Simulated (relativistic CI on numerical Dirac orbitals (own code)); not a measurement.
Forbidden lines of No66+

Calculated at this level of theory: Dirac-Coulomb-Breit CI, separate exchange-only KLI orbitals for each configuration, a model potential for QED, unscaled Slater integrals (own radial code, finite nucleus).

Configuration list (outside the closed core [Ar] 3d10): 4s2 4p6, 4s2 4p5 4d, 4s2 4p5 4f, 4s 4p6 4d, 4s 4p6 4f, 4s2 4p5 5s, 4p6 4d 4f, 4s2 4p5 5p, 4s2 4p5 5d, 4s 4p6 5s, 4s2 4p5 5f, 4s2 4p5 5g, 4s 4p6 5p, 4p6 4f 5s, 4s 4p6 5d, 4s2 4p5 6s, 4s 4p6 5f, 4s2 4p5 6p, 4s 4p6 5g, 4s2 4p5 6d, 4s2 4p5 6f, 4p6 4d2, 4p5 4d3, 4p5 4d2 4f, 4p5 4d2 5s, 4p5 4d2 5p, 4p6 4f2, 4p5 4d 4f2, 4p5 4f3, 4p5 4f2 5s, 4p5 4f2 5p, 4p6 4d 5s, 4p5 4d 4f 5s, 4p5 4d 5s2, 4p5 4d 5s 5p. Double excitations out of closed p, d and f shells are left out; levels of such configurations are missing from the list, as are those of other unlisted configurations, and high levels can miss mixing partners. These lack a partner that the ground configuration has and come out too high: 4s2 4p5 5d, 4s2 4p5 5f, 4s2 4p5 5g, 4s2 4p5 6s, 4s2 4p5 6p.

| λ vac (Å) | Lower | Upper | Type | A (s⁻¹) | E lower (eV) | E upper (eV) |
| --- | --- | --- | --- | --- | --- | --- |
| 9.3091 | 4s2 4p5 4d 3P°_0 [2] | 4s2 4p5 5s 3P°_2 [34] | E2 | 1.96e+09 | 252.16 | 1584.02 |
| 9.3423 | 4s2 4p5 4d 3F°_2 [18] | 4s2 4p5 5s 3P°_0 [53] | E2 | 1.86e+10 | 797.60 | 2124.72 |
| 9.3770 | 4s2 4p5 4d 3P°_1 [3] | 4s2 4p5 5s 3P°_2 [34] | E2 | 5.48e+09 | 261.80 | 1584.02 |
| 9.3929 | 4s2 4p5 4d 3F°_3 [4] | 4s2 4p5 5s 3P°_2 [34] | E2 | 5.38e+09 | 264.05 | 1584.02 |
| 9.4107 | 4s2 4p5 4d 3D°_2 [5] | 4s2 4p5 5s 3P°_2 [34] | E2 | 6.60e+09 | 266.54 | 1584.02 |
| 10.144 | 4s2 4p5 4d 3F°_4 [6] | 4s2 4p5 5s 3P°_2 [34] | E2 | 1.40e+10 | 361.80 | 1584.02 |
| 10.145 | 4s2 4p5 4d 3P°_2 [20] | 4s2 4p5 5s 3P°_0 [53] | E2 | 2.29e+10 | 902.59 | 2124.72 |
| 10.179 | 4s2 4p5 4d 1D°_2 [7] | 4s2 4p5 5s 3P°_2 [34] | E2 | 2.14e+09 | 365.95 | 1584.02 |
| 10.249 | 4s2 4p5 4d 3D°_3 [8] | 4s2 4p5 5s 3P°_2 [34] | E2 | 6.00e+09 | 374.31 | 1584.02 |
| 10.991 | 4s 4p6 4d 1D_2 [25] | 4p6 4d2 1S_0 [66] | E2 | 1.47e+10 | 1120.80 | 2248.89 |
| 11.010 | 4s 4p6 4d 3D_3 [24] | 4p6 4d2 1D_2 [61] | E2 | 2.96e+09 | 1107.46 | 2233.60 |
| 11.031 | 4s 4p6 4d 3D_1 [22] | 4p6 4d2 3P_1 [57] | E2 | 6.47e+09 | 1006.50 | 2130.46 |
| 11.057 | 4s 4p6 4d 3D_1 [22] | 4p6 4d2 3P_2 [55] | E2 | 4.66e+09 | 1006.50 | 2127.85 |
| 11.066 | 4s 4p6 4d 3D_3 [24] | 4p6 4d2 3F_4 [59] | E2 | 8.85e+09 | 1107.46 | 2227.90 |
| 11.084 | 4s 4p6 4d 3D_2 [23] | 4p6 4d2 3P_1 [57] | E2 | 7.91e+08 | 1011.90 | 2130.46 |
| 11.086 | 4s 4p6 4d 3D_2 [23] | 4p6 4d2 1G_4 [56] | E2 | 5.94e+09 | 1011.90 | 2130.26 |
| 11.110 | 4s 4p6 4d 3D_2 [23] | 4p6 4d2 3P_2 [55] | E2 | 2.14e+09 | 1011.90 | 2127.85 |
| 11.122 | 4s 4p6 4d 3D_1 [22] | 4p6 4d2 3F_3 [52] | E2 | 2.75e+09 | 1006.50 | 2121.24 |
| 11.142 | 4s 4p6 4d 1D_2 [25] | 4p6 4d2 1D_2 [61] | E2 | 1.10e+10 | 1120.80 | 2233.60 |
| 11.176 | 4s 4p6 4d 3D_2 [23] | 4p6 4d2 3F_3 [52] | E2 | 4.54e+09 | 1011.90 | 2121.24 |
| 11.199 | 4s 4p6 4d 1D_2 [25] | 4p6 4d2 3F_4 [59] | E2 | 4.73e+09 | 1120.80 | 2227.90 |
| 11.205 | 4s 4p6 4f 3F°_4 [32] | 4p6 4d 4f 3H°_6 [157] | E2 | 6.52e+09 | 1451.09 | 2557.61 |
| 12.120 | 4s 4p6 4d 3D_3 [24] | 4p6 4d2 3P_1 [57] | E2 | 3.96e+09 | 1107.46 | 2130.46 |
| 12.120 | 4s 4p6 4d 3D_2 [23] | 4p6 4d2 3P_0 [43] | E2 | 8.62e+09 | 1011.90 | 2034.89 |
| 12.122 | 4s 4p6 4d 3D_3 [24] | 4p6 4d2 1G_4 [56] | E2 | 1.71e+09 | 1107.46 | 2130.26 |
| 12.151 | 4s 4p6 4d 3D_3 [24] | 4p6 4d2 3P_2 [55] | E2 | 3.30e+09 | 1107.46 | 2127.85 |
| 12.230 | 4s 4p6 4d 3D_3 [24] | 4p6 4d2 3F_3 [52] | E2 | 2.44e+09 | 1107.46 | 2121.24 |
| 12.236 | 4s 4p6 4d 3D_1 [22] | 4p6 4d2 3F_2 [42] | E2 | 2.64e+09 | 1006.50 | 2019.81 |
| 12.259 | 4s 4p6 4f 3F°_4 [32] | 4p6 4d 4f 3P°_2 [117] | E2 | 2.53e+09 | 1451.09 | 2462.44 |
| 12.282 | 4s 4p6 4d 1D_2 [25] | 4p6 4d2 1G_4 [56] | E2 | 2.81e+09 | 1120.80 | 2130.26 |
| 12.301 | 4s 4p6 4d 3D_2 [23] | 4p6 4d2 3F_2 [42] | E2 | 5.48e+09 | 1011.90 | 2019.81 |
| 12.312 | 4s 4p6 4d 1D_2 [25] | 4p6 4d2 3P_2 [55] | E2 | 1.09e+09 | 1120.80 | 2127.85 |
| 12.387 | 4s 4p6 4f 3F°_2 [30] | 4p6 4d 4f 3H°_4 [107] | E2 | 2.50e+09 | 1419.22 | 2420.12 |
| 12.393 | 4s 4p6 4d 1D_2 [25] | 4p6 4d2 3F_3 [52] | E2 | 1.22e+09 | 1120.80 | 2121.24 |
| 12.426 | 4s 4p6 4f 3F°_3 [31] | 4p6 4d 4f 3H°_4 [107] | E2 | 1.27e+09 | 1422.32 | 2420.12 |
| 22.758 | 4s2 4p5 4d 3F°_4 [6] | 4s2 4p5 4d 3F°_3 [21] | M1 | 8.51e+08 | 361.80 | 906.60 |
| 22.927 | 4s2 4p5 4d 3F°_4 [6] | 4s2 4p5 4d 3P°_2 [20] | E2 | 2.18e+08 | 361.80 | 902.59 |
| 22.933 | 4s2 4p5 4d 1D°_2 [7] | 4s2 4p5 4d 3F°_3 [21] | E2 | 1.02e+08 | 365.95 | 906.60 |
| 22.933 | 4s2 4p5 4d 1D°_2 [7] | 4s2 4p5 4d 3F°_3 [21] | M1 | 1.05e+08 | 365.95 | 906.60 |
| 23.104 | 4s2 4p5 4d 1D°_2 [7] | 4s2 4p5 4d 3P°_2 [20] | M1 | 5.07e+08 | 365.95 | 902.59 |
| 23.238 | 4s2 4p5 4d 3F°_3 [4] | 4s2 4p5 4d 3F°_2 [18] | M1 | 8.99e+08 | 264.05 | 797.60 |
| 23.293 | 4s2 4p5 4d 3D°_3 [8] | 4s2 4p5 4d 3F°_3 [21] | M1 | 3.57e+08 | 374.31 | 906.60 |
| 23.346 | 4s2 4p5 4d 3D°_2 [5] | 4s2 4p5 4d 3F°_2 [18] | M1 | 3.20e+08 | 266.54 | 797.60 |
| 23.469 | 4s2 4p5 4d 3D°_3 [8] | 4s2 4p5 4d 3P°_2 [20] | M1 | 3.97e+08 | 374.31 | 902.59 |
| 24.788 | 4s2 4p5 4d 1P°_1 [9] | 4s2 4p5 4d 3P°_2 [20] | M1 | 3.75e+08 | 402.41 | 902.59 |

Terms are leading LS components. Brackets give the number of a level in order of energy, since labels repeat. The list gives strong lines, with weight on those to low levels, among the lowest 400 of 2891 levels, so that lines to higher ones, which can be the strongest, are missing. Levels whose partners in the same complex of configurations lie outside the list can be far off, and so can their lines. Rates are taken at the computed energies, electric ones in the length gauge.

At this charge energies of transitions that change n are usually good to better than 1 %, and those within a shell (Δn = 0) to a few per cent.

Q: From the table, what is the radiative lifetime of 4s2 4p5 5s 3P°_2?

A: The listed rates from this level add up to about 4.16e+10 s⁻¹, 99 % of its decay; with all channels τ = 2.38e-11 s.

LS names give the leading component of a level, which can be under half, so a name can repeat, a term be missing and a line seem to break the LS rules.

Cost: the calculation behind this took 4.1 s of wall time on one thread of Arm Neoverse V2. The host was shared with other jobs.
